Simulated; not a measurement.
Species: the bohrium ion Bh4+. Configuration: [Rn] 5f14 6d3 (the NIST ground configuration). All-electron calculation, non-relativistic Kohn-Sham, r2SCAN, spin-unpolarised, spherical densities, point nucleus; meta-GGA in the generalised Kohn-Sham scheme; relativity is left out, which matters for an element this heavy. Program: a radial shooting solver on a logarithmic mesh with Libxc functionals.

Unscreened Slater integrals over Kohn-Sham orbitals (eV). Empty in this configuration: 7s.

integral     value
F0(6d,6d)   13.884
F2(6d,6d)   7.5563
F4(6d,6d)   5.1201
F0(6d,6p)   15.298
F2(6d,6p)   8.0188
G1(6d,6p)   9.6938
G3(6d,6p)   6.1241
F0(6d,5f)   17.172
F2(6d,5f)   5.1668
F4(6d,5f)   2.5765
G1(6d,5f)   1.7450
G3(6d,5f)   1.5923
G5(6d,5f)   1.2898
F0(6d,6s)   15.722
G2(6d,6s)   6.9465
F0(6d,7s)   10.084
G2(6d,7s)   1.9388
F0(6p,6p)   17.432
F2(6p,6p)   9.6372
F0(6p,5f)   20.755
F2(6p,5f)   7.7437
G2(6p,5f)   3.2348
G4(6p,5f)   2.6534
F0(6p,6s)   18.139
G1(6p,6s)   12.660
F0(6p,7s)   10.498
G1(6p,7s)  0.85459
F0(5f,5f)   31.308
F2(5f,5f)   15.958
F4(5f,5f)   10.620
F6(5f,5f)   7.8831
F0(5f,6s)   22.197
G3(5f,6s)   3.6679
F0(5f,7s)   11.175
G3(5f,7s)  0.47233
F0(6s,6s)   18.970
F0(6s,7s)   10.624
G0(6s,7s)  0.54676
F0(7s,7s)   8.6640

Derived for the open shells (J is the average intra-shell exchange parameter used in DFT+U). 6d: Racah B = F2/49 - 5 F4/441 = 0.09616 eV, C = 35 F4/441 = 0.4064 eV, C/B = 4.23, F4/F2 = 0.678, J = (F2 + F4)/14 = 0.9055 eV.

Run time: the calculation behind this took 0.14 s (wall time) on one thread (processor not recorded).
